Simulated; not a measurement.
Reactions of CH3AlF2S, SMILES `C[S][Al]([F])[F]`.

Computed with an electronic-structure code on PBE0-D4/def2-TZVP structures; ΔE is electronic, products minus reactants. CCSD(T)/CBS is the MP2 limit (def2-TZVPP, def2-QZVPP) plus CCSD(T) − MP2 in def2-TZVPP, frozen cores. This one scheme is used for every species, atoms too. No spin–orbit coupling; open shells (•) take unrestricted orbitals. Spin–orbit coupling would lower the free atoms: a little for Al, C, F, S. def2 core potentials past Kr. Bonds to Cd, Ga, I, Se are less sure, by a few kJ/mol each and by 10 to 20 or more in all where they break to atoms, as the def2 sets lack core-valence functions. Scalar relativity is left out up to krypton. Each species was taken in one conformer, which may not be the lowest. Close contacts that the SMILES don't draw, and that count in the energies: Al···F 1.96 Å in `FC[S][AlH][F]`.

```csv
reaction,MP2/CBS(def2) (kcal/mol),CCSD(T)/CBS(def2) (kcal/mol)
`C[S][Al]([F])[F]` + `[CH3][Cd][OH]` → `C[S][Al]([CH3])[F]` + `[OH][Cd][F]`,35.5,32.3
`C[S][Al]([F])[F]` + `[CH3][Ga]([NH2])[OH]` → `C[O][Ga]([CH3])[NH2]` + `[F][Al]([F])[SH]`,11.4,9.8
`C[S][Al]([F])[F]` → `FC[S][AlH][F]`,61.4,58.7
`C[S][Al]([F])[F]` + HI → `[F][Al]([F])[I]` + CH₃SH,-11.1,-9.9
`C[S][Al]([F])[F]` + H₂ → `[F][AlH][F]` + CH₃SH,21.3,19.6
`C[S][Al]([F])[F]` + `NC[SeH]` → `[NH2][Al]([F])[F]` + `CSC[SeH]`,-9.6,-7.8
`C[S][Al]([F])[F]` + NH₃ → `C[S][Al]([NH2])[F]` + H–F,21.1,21.3
`C[S][Al]([F])[F]` → Al• + C• + 2 F• + 3 H• + S•,769.0,745.8
```

Largest T1 diagnostic: 0.018, for Al•.

Wall-clock times of runs on species here (2 to 13 atoms): PBE0-D4/def2-TZVPP single point (19 runs), 0.05 to 7.5 s each on 2 to 4 threads, plus one NVIDIA H100 GPU for one of the runs; PBE0-D4/def2-TZVP vibrational analysis (17 runs), 0.15 s to 4.4 min each on 2 to 4 threads, plus one NVIDIA H100 GPU for one of the runs. They ran on various AMD EPYC, Arm Neoverse and Intel Xeon processors (where recorded). Some hosts and some GPUs were shared with other jobs. The program was a development build.
